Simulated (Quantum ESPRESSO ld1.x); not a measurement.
The run below uses ld1.x (Quantum ESPRESSO 7.5).

```
 &input
    atom='Es',
    iswitch=1,
    rel=2,
    dft='RXC-VWN',
    config='[Rn] 5f12',
    rel_dist='average',
    verbosity='high',
    lsmall=.true.,
    prefix='ld1',
    max_out_wfc=37,
    file_charge='ld1.rho',
 /
```

It prints (banner and zero overlaps left out):

```
     Program LD1 v.7.5 starts

     --------------------------- All-electron run ----------------------------

     dirac relativistic calculation

     atomic number is 99.00
     dft =RXC-VWN   lsd =0 sic =0 latt =0  beta=0.20 tr2=1.0E-14
     Exchange-correlation= RXC-VWN
                           (   3   2   0   0   0   0   0)
     mesh =2151 r(mesh) =  99.97100 a.u. xmin = -8.00 dx = 0.00800
     1 Ry =  13.60569312 eV, c = 137.03599908

     n l j   nl                  e(Ry)          e(Ha)          e(eV)
     Spin orbit split results
     1 0 0.5 1S 1( 2.00)  -10129.780495392   -5064.890247696-137822.6848236
     2 0 0.5 2S 1( 2.00)   -1947.965308479    -973.982654240 -26503.4182014
     2 1 0.5 2P 1( 2.00)   -1881.839573241    -940.919786621 -25603.7317402
     2 1 1.5 2P 1( 4.00)   -1480.348921819    -740.174460910 -20141.1731452
     3 0 0.5 3S 1( 2.00)    -503.306200860    -251.653100430  -6847.8297158
     3 1 0.5 3P 1( 2.00)    -473.495173361    -236.747586681  -6442.2300240
     3 1 1.5 3P 1( 4.00)    -379.048760436    -189.524380218  -5157.2211131
     4 0 0.5 4S 1( 2.00)    -133.482237405     -66.741118703  -1816.1183595
     4 1 0.5 4P 1( 2.00)    -119.799666890     -59.899833445  -1629.9575039
     4 1 1.5 4P 1( 4.00)     -94.237328553     -47.118664276  -1282.1641730
     3 2 1.5 3D 1( 4.00)    -333.766119807    -166.883059903  -4541.1194009
     3 2 2.5 3D 1( 6.00)    -315.377814485    -157.688907243  -4290.9337617
     5 0 0.5 5S 1( 2.00)     -30.574288890     -15.287144445   -415.9843921
     5 1 0.5 5P 1( 2.00)     -24.971554432     -12.485777216   -339.7553064
     5 1 1.5 5P 1( 4.00)     -18.368767832      -9.184383916   -249.9198182
     4 2 1.5 4D 1( 4.00)     -73.031803783     -36.515901891   -993.6483105
     4 2 2.5 4D 1( 6.00)     -68.446767668     -34.223383834   -931.2657161
     6 0 0.5 6S 1( 2.00)      -4.398260983      -2.199130492    -59.8413892
     5 2 1.5 5D 1( 4.00)     -10.275385109      -5.137692554   -139.8037365
     5 2 2.5 5D 1( 6.00)      -9.294620432      -4.647310216   -126.4597533
     4 3 2.5 4F 1( 6.00)     -40.351747398     -20.175873699   -549.0134921
     4 3 3.5 4F 1( 8.00)     -39.080544265     -19.540272133   -531.7178924
     6 1 0.5 6P 1( 2.00)      -2.776987318      -1.388493659    -37.7828372
     6 1 1.5 6P 1( 4.00)      -1.819278174      -0.909639087    -24.7525405
     5 3 2.5 5F 1( 5.14)      -0.558384016      -0.279192008     -7.5972016
     5 3 3.5 5F 1( 6.86)      -0.434333197      -0.217166599     -5.9094042
     Averaged results
     1 0     1S 1( 2.00)  -10129.780495392   -5064.890247696-137822.6848236
     2 0     2S 1( 2.00)   -1947.965308479    -973.982654240 -26503.4182014
     2 1     2P 1( 6.00)   -1614.179138960    -807.089569480 -21962.0260102
     3 0     3S 1( 2.00)    -503.306200860    -251.653100430  -6847.8297158
     3 1     3P 1( 6.00)    -410.530898077    -205.265449039  -5585.5574167
     4 0     4S 1( 2.00)    -133.482237405     -66.741118703  -1816.1183595
     4 1     4P 1( 6.00)    -102.758107999     -51.379053999  -1398.0952833
     3 2     3D 1(10.00)    -322.733136614    -161.366568307  -4391.0080174
     5 0     5S 1( 2.00)     -30.574288890     -15.287144445   -415.9843921
     5 1     5P 1( 6.00)     -20.569696699     -10.284848349   -279.8649809
     4 2     4D 1(10.00)     -70.280782114     -35.140391057   -956.2187539
     6 0     6S 1( 2.00)      -4.398260983      -2.199130492    -59.8413892
     5 2     5D 1(10.00)      -9.686926303      -4.843463151   -131.7973466
     4 3     4F 1(14.00)     -39.625345608     -19.812672804   -539.1302922
     6 1     6P 1( 6.00)      -2.138514555      -1.069257278    -29.0959728
     5 3     5F 1(12.00)      -0.487497834      -0.243748917     -6.6327459

     final scf error:  9.7E-15 reached in  37 iterations

     Etot =  -67800.672144 Ry,  -33900.336072 Ha, -922475.138719 eV

     Ekin =   86781.929519 Ry,   43390.964759 Ha, 1180728.301651 eV
     Encl = -178730.231449 Ry,  -89365.115724 Ha,-2431748.680892 eV
     Eh   =   25034.090691 Ry,   12517.045345 Ha,  340606.155549 eV
     Exc  =    -886.460904 Ry,    -443.230452 Ha,  -12060.915027 eV
```

Run on one thread of a shared host, so times are rough (Intel(R) Xeon(R) Processor @ 2.60GHz): 0.77 s of CPU time, 2.2 s wall, 37 iterations on 2151 mesh points.
